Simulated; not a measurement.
Consider the formal exchange of groups at a Te–C bond: `O=C(O)[TeH]` + propene → `C=CC[TeH]` + `O=CO`.

Computed with an electronic-structure code on PBE0-D4/def2-TZVP structures; ΔE is electronic, products minus reactants. CCSD(T)/CBS is the MP2 limit (def2-TZVPP, def2-QZVPP) plus CCSD(T) − MP2 in def2-TZVPP, frozen cores. This one scheme is used for every species. DFT in def2-TZVPP. B3LYP here is the variant with VWN-RPA as its local correlation; programs differ in this. HSE06 is defined as in plane-wave codes. def2 core potentials past Kr. For Te outer-core shells are correlated without core-valence functions, which leaves a few kJ/mol of doubt a bond. Each species was taken in one conformer, which may not be the lowest.

`O=C(O)[TeH]`:

Cartesian coordinates in Å:
```
O -0.117 -0.008 -1.369
C 0.190 0.020 -0.219
O 1.445 0.149 0.236
Te -1.124 -0.121 1.456
H 2.024 0.211 -0.540
H -2.419 -0.252 0.436
```

`C=CC`:

Cartesian coordinates in Å:
```
C -0.453 -0.379 -1.253
C -0.484 -0.241 0.065
C 0.582 0.402 0.884
H 0.386 -0.017 -1.841
H -1.262 -0.857 -1.793
H -1.346 -0.620 0.610
H 0.186 1.256 1.443
H 0.983 -0.297 1.625
H 1.407 0.753 0.261
```

`C=CC[TeH]`:

Cartesian coordinates in Å:
```
C -0.667 1.550 0.466
C -0.525 0.235 0.361
C 0.753 -0.447 0.066
Te 0.766 -1.412 -1.879
H 0.174 2.224 0.336
H -1.629 1.999 0.681
H -1.393 -0.408 0.490
H 0.983 -1.244 0.773
H 1.593 0.247 0.038
H -0.054 -2.745 -1.332
```

`O=CO`:

```xyz
5

O    -0.556    0.066    1.213
C     0.133    0.295    0.264
O     0.105   -0.381   -0.887
H     0.885    1.094    0.208
H    -0.567   -1.074   -0.798
```

```
             level  ΔE (kJ/mol)  difference from CCSD(T)/CBS
       LDA (SPW92)         24.7                         15.2
            PBE-D4         21.4                         11.9
         revPBE-D4         20.5                         11.0
           BLYP-D4         20.6                         11.1
         r2SCAN-D4         23.4                         13.9
            B97M-V         21.6                         12.1
           PBE0-D4         16.0                          6.5
        r2SCANh-D4         21.0                         11.5
        r2SCAN0-D4         17.6                          8.1
          BHLYP-D4         11.5                          2.0
      CAM-B3LYP-D4         16.2                          6.7
           ωB97X-V         15.3                          5.8
           ωB97M-V         14.9                          5.4
            B2PLYP         15.6                          6.1
          PBE-QIDH         12.1                          2.6
               PBE         23.2                         13.7
              BLYP         23.8                         14.3
            r2SCAN         24.0                         14.5
              PBE0         17.8                          8.3
             B3LYP         19.6                         10.1
           r2SCANh         21.7                         12.2
           r2SCAN0         18.4                          8.9
             HSE06         17.8                          8.3
           LC-ωPBE         16.5                          7.0
RPA@PBE/def2-TZVPP          8.7                         -0.8
       HF/def2-SVP          4.9                         -4.6
      MP2/def2-SVP         10.6                          1.1
     CCSD/def2-SVP          9.8                          0.3
  CCSD(T)/def2-SVP         11.7                          2.2
     HF/def2-TZVPP          6.6                         -2.9
    MP2/def2-TZVPP          8.0                         -1.5
SCS-MP2/def2-TZVPP          7.6                         -1.9
   CCSD/def2-TZVPP          8.1                         -1.4
CCSD(T)/def2-TZVPP          9.5                          0.0
     HF/def2-QZVPP          6.6                         -2.9
    MP2/def2-QZVPP          8.0                         -1.5
SCS-MP2/def2-QZVPP          7.5                         -2.0
      HF/CBS(def2)          6.6                         -2.9
     MP2/CBS(def2)          8.0                         -1.5
    CCSD/CBS(def2)          8.0                         -1.5
       CCSD(T)/CBS          9.5                            0
```

Largest T1 diagnostic among the species: 0.016.

From BLYP to BHLYP (50 % exact exchange), in def2-TZVPP and without D4, ΔE moves by −9.6 kJ/mol. Leaving LDA and LC-ωPBE aside and taking each functional with its dispersion term where it has one, the values spread over 11.9 kJ/mol, from BHLYP-D4 to r2SCAN-D4.

CCSD(T)/CBS has its own doubt, a few kJ/mol and more with outer-core shells, so smaller differences from it don't rank the levels.

Wall-clock times of runs on species here (5 to 10 atoms): revPBE-D4/def2-TZVPP single point (4 runs), 0.8 to 1.3 s each on 2 to 4 threads; LC-wPBE/def2-TZVPP single point (2 runs), 1.4 to 1.6 s each on 2 threads; B3LYP-D4/def2-TZVPP single point (4 runs), 1.4 to 2.9 s each on 2 to 4 threads; r2SCAN0-D4/def2-TZVPP single point (4 runs), 1.7 to 3.1 s each on 2 to 4 threads; MP2/def2-QZVPP single point (3 runs), 7.5 to 13 s each on 2 to 4 threads; CCSD(T)/def2-QZVPP single point, 8 min on 2 threads. They ran on AMD EPYC or Intel Xeon 6975P-C (where recorded). Some hosts were shared, and the program was a development build.
